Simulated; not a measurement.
Q: Sg V, 102 electrons, occupied as [Rn] 5f14 6d2. All-electron calculation, Dirac Kohn-Sham, PBE, spin-unpolarised, spherical densities, point nucleus; open shells fill j = l - 1/2 first. Program: a radial shooting solver on a logarithmic mesh with Libxc functionals.

Spin-orbit splittings of the eigenvalues, e(l+1/2) - e(l-1/2), with zeta = 2 splitting/(2l+1) and mean radii in bohr:

| shell | occ. | splitting (eV) | zeta (eV) | <r> j=l-1/2 | <r> j=l+1/2 |
|---|---|---|---|---|---|
| 2p | 6 | 7996 | 5331 | 0.03519 | 0.04757 |
| 3p | 6 | 1910 | 1273 | 0.1092 | 0.1313 |
| 3d | 10 | 346.7 | 138.7 | 0.1122 | 0.1184 |
| 4p | 6 | 531.9 | 354.6 | 0.2487 | 0.2898 |
| 4d | 10 | 90.26 | 36.11 | 0.2821 | 0.2934 |
| 4f | 14 | 25.90 | 7.400 | 0.2738 | 0.2791 |
| 5p | 6 | 144.9 | 96.62 | 0.5179 | 0.6019 |
| 5d | 10 | ? | ? | 0.6470 | 0.6741 |
| 5f | 14 | 3.716 | 1.062 | 0.8488 | 0.8716 |
| 6p | 6 | 25.81 | 17.20 | 1.174 | 1.412 |
| 6d | 2 | 2.104 | 0.8417 | 1.844 | 1.933 |
| 7p | 0 | 4.608 | 3.072 | 2.767 | 3.182 |

Estimate the 5d splitting.

A: 20.97 eV (zeta = 8.386 eV).

The calculation behind this needed 0.31 s (wall time) on one thread (processor not recorded).
